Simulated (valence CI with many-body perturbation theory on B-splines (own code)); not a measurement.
**Energy levels of Sg LXXXIV**

Computed by valence CI with perturbative core correlation (CI+MBPT): five valence electrons over a frozen Dirac-Fock core [Ar], radial functions for each j: 7 s, 7 p, 8 d, 6 f, 4 g, 1 h, with the one-electron correlation potential Σ1 (screened to all orders), the two-electron term Σ2, the three-electron term Σ3, Breit, model QED; selected single and double excitations, second order for the rest, scaled by the run's own slope (own B-spline code, finite nucleus).

No measured spectrum was set against this ion. As an estimate, large intervals hold to a few tenths of a per cent, small ones and those within an open d or f shell to about a per cent. Excitations out of the core, of the other parity, are not computed and may begin above about 410 eV (a cautious bound); beyond it only levels of the ground parity were kept, without lifetimes. Only levels of the ground parity were solved; by the run's estimate the other parity begins above the list, which can be wrong where configurations are misplaced.

Levels 1 to 25 of 25, with energies above the lowest level, (3d3/2^4 3d5/2) J=5/2. "Leading %" is the weight of the configuration and term that name the level; weights of strongly mixed levels are sums over their largest components and can fall short. In the jj column 3d3/2^4 stands for four electrons in 3d with j = 3/2. Lifetimes count E1, E2, E3, M1 and M2 decay at the calculated energies, and are blank where another channel may lead or the interval is too uncertain; long ones can be off by a factor of two.

| No. | Configuration | Term | J | E (× 10³ cm⁻¹) | Leading % | Lifetime | g | Leading jj |
| --- | --- | --- | --- | --- | --- | --- | --- | --- |
| 1 | 3d⁵ | ²D | 5/2 | 0.00 | 29 |  | 1.194 | 3d3/2^4 3d5/2 (100 %) |
| 2 | 3d⁵ | ⁶S | 5/2 | 2951.4 | 27 | 1.43 ns | 1.288 | 3d3/2^3 3d5/2^2 (100 %) |
| 3 | 3d⁵ | ²H | 11/2 | 3065.4 | 48 |  | 1.069 | 3d3/2^3 3d5/2^2 (100 %) |
| 4 | 3d⁵ | ⁴G | 7/2 | 3075.3 | 28 | 3.53 ns | 1.147 | 3d3/2^3 3d5/2^2 (100 %) |
| 5 | 3d⁵ | ⁴D | 3/2 | 3119.3 | 36 | 1.70 ns | 1.076 | 3d3/2^3 3d5/2^2 (100 %) |
| 6 | 3d⁵ | ²G | 9/2 | 3160.8 | 39 | 4.98 μs | 1.108 | 3d3/2^3 3d5/2^2 (100 %) |
| 7 | 3d⁵ | ²D | 5/2 | 3226.7 | 44 | 239 ns | 1.103 | 3d3/2^3 3d5/2^2 (100 %) |
| 8 | 3d⁵ | ²G | 7/2 | 3275.2 | 38 | 52.9 ns | 1.040 | 3d3/2^3 3d5/2^2 (100 %) |
| 9 | 3d⁵ | ²S | 1/2 | 3315.9 | 38 |  | 1.650 | 3d3/2^3 3d5/2^2 (99 %) |
| 10 | 3d⁵ | ²D | 3/2 | 3551.3 | 69 |  | 0.802 | 3d3/2^3 3d5/2^2 (99 %) |
| 11 | 3d⁵ | ⁶S | 5/2 | 6018.9 | 41 |  | 1.328 | 3d3/2^2 3d5/2^3 (99 %) |
| 12 | 3d⁵ | ⁴G | 11/2 | 6103.5 | 52 |  | 1.078 | 3d3/2^2 3d5/2^3 (100 %) |
| 13 | 3d⁵ | ⁴D | 7/2 | 6125.6 | 52 |  | 1.194 | 3d3/2^2 3d5/2^3 (100 %) |
| 14 | 3d⁵ | ⁴G | 9/2 | 6138.9 | 66 |  | 1.125 | 3d3/2^2 3d5/2^3 (100 %) |
| 15 | 3d⁵ | ²I | 13/2 | 6145.1 | 100 |  | 1.050 | 3d3/2^2 3d5/2^3 (100 %) |
| 16 | 3d⁵ | ⁴D | 1/2 | 6241.9 | 80 |  | 0.374 | 3d3/2^2 3d5/2^3 (100 %) |
| 17 | 3d⁵ | ²F | 5/2 | 6249.5 | 43 |  | 1.008 | 3d3/2^2 3d5/2^3 (100 %) |
| 18 | 3d⁵ | ⁴P | 3/2 | 6251.7 | 54 |  | 1.137 | 3d3/2^2 3d5/2^3 (100 %) |
| 19 | 3d⁵ | ²H | 9/2 | 6305.3 | 54 |  | 1.077 | 3d3/2^2 3d5/2^3 (100 %) |
| 20 | 3d⁵ | ²G | 7/2 | 6332.3 | 61 |  | 0.962 | 3d3/2^2 3d5/2^3 (100 %) |
| 21 | 3d⁵ | ²D | 3/2 | 6368.6 | 80 |  | 0.850 | 3d3/2^2 3d5/2^3 (99 %) |
| 22 | 3d⁵ | ⁴F | 5/2 | 6387.4 | 66 |  | 1.035 | 3d3/2^2 3d5/2^3 (100 %) |
| 23 | 3d⁵ | ²G | 7/2 | 6454.6 | 50 |  | 1.008 | 3d3/2^2 3d5/2^3 (100 %) |
| 24 | 3d⁵ | ⁴P | 1/2 | 6471.0 | 52 |  | 1.714 | 3d3/2^2 3d5/2^3 (99 %) |
| 25 | 3d⁵ | ²G | 9/2 | 6568.9 | 82 |  | 1.092 | 3d3/2^2 3d5/2^3 (100 %) |

The ionisation energy to 3d⁴ ³P0 of the next ion comes out as 11709 eV (NIST: 11710 ± 190 eV (theoretical)). All 25 levels together are meant to be complete up to 3307.0 × 10³ cm⁻¹.

Cost: the run behind this took 37 s of wall time on one thread of Intel Xeon at 2.3 GHz. The host was shared with other jobs.
